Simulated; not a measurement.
Consider the cleavage of the B–B bond: `BB1C=NC1` + `O[Si](O)(O)O` → `BO[Si](O)(O)O` + `B1C=NC1`.

Program: an electronic-structure code. Geometries: PBE0-D4/def2-TZVP. ΔE: electronic, gas phase. CBS: MP2 limit from def2 TZ/QZ plus the TZ coupled-cluster correction, frozen cores. This one scheme is used for every species. DFT in def2-TZVPP. B3LYP here is the variant with VWN-RPA as its local correlation; programs differ in this. HSE06 is defined as in plane-wave codes. Each species was taken in one conformer, which may not be the lowest. Close contacts that the SMILES don't draw, and that count in the energies: N···B 1.93 Å in `BB1C=NC1`; N···B 1.89 Å in `B1C=NC1`.

```
             level  ΔE (kJ/mol)  difference from CCSD(T)/CBS
       LDA (SPW92)       -130.6                          5.2
            PBE-D4       -125.9                          9.9
         revPBE-D4       -124.5                         11.3
           BLYP-D4       -136.6                         -0.8
         r2SCAN-D4       -133.2                          2.6
           PBE0-D4       -128.8                          7.0
          B3LYP-D4       -138.6                         -2.8
        r2SCANh-D4       -134.1                          1.7
        r2SCAN0-D4       -135.3                          0.5
          BHLYP-D4       -143.2                         -7.4
      CAM-B3LYP-D4       -142.1                         -6.3
           ωB97X-V       -135.2                          0.6
           ωB97M-V       -139.3                         -3.5
            B2PLYP       -140.1                         -4.3
          PBE-QIDH       -134.7                          1.1
               PBE       -125.3                         10.5
            revPBE       -123.0                         12.8
              BLYP       -135.4                          0.4
            r2SCAN       -133.1                          2.7
              PBE0       -128.3                          7.5
             B3LYP       -137.6                         -1.8
           r2SCANh       -133.9                          1.9
             HSE06       -128.3                          7.5
         CAM-B3LYP       -141.6                         -5.8
           LC-ωPBE       -131.0                          4.8
RPA@PBE/def2-TZVPP       -141.2                         -5.4
       HF/def2-SVP       -156.8                        -21.0
      MP2/def2-SVP       -161.2                        -25.4
     CCSD/def2-SVP       -156.6                        -20.8
  CCSD(T)/def2-SVP       -158.2                        -22.4
     HF/def2-TZVPP       -147.9                        -12.1
    MP2/def2-TZVPP       -140.8                         -5.0
SCS-MP2/def2-TZVPP       -142.5                         -6.7
CCSD(T)/def2-TZVPP       -137.4                         -1.6
     HF/def2-QZVPP       -149.3                        -13.5
    MP2/def2-QZVPP       -140.4                         -4.6
SCS-MP2/def2-QZVPP       -142.0                         -6.2
      HF/CBS(def2)       -149.5                        -13.7
     MP2/CBS(def2)       -139.2                         -3.4
    CCSD/CBS(def2)       -136.0                         -0.2
       CCSD(T)/CBS       -135.8                            0
```

Largest T1 diagnostic among the species: 0.015.

At CCSD(T), def2-SVP lies −22.4 kJ/mol from the extrapolated value and def2-TZVPP −1.6 kJ/mol. In def2-TZVPP, CCSD(T) changes the Hartree–Fock value by +10.4 kJ/mol (the triples alone add +0.1 kJ/mol) and MP2 changes it by +7.1 kJ/mol.

CCSD(T)/CBS has its own doubt, a few kJ/mol and more with outer-core shells, so smaller differences from it don't rank the levels.

Wall-clock times of runs on species here (8 to 11 atoms): revPBE-D4/def2-TZVPP single point (4 runs), 1.7 to 3.4 s each; PBE0-D4/def2-TZVPP single point (4 runs), 2.3 to 5 s each; B3LYP-D4/def2-TZVPP single point (4 runs), 2.9 to 8 s each; CCSD(T)/def2-SVP single point (4 runs), 2 to 9 s each; MP2/def2-QZVPP single point (3 runs), 14 to 37 s each; PBE0-D4/def2-TZVP vibrational analysis (4 runs), 76 s to 4.1 min each. They ran on 2 to 4 threads of Arm Neoverse V1 or Arm Neoverse V2 (where recorded). Some hosts were shared with other jobs. The program was a development build.
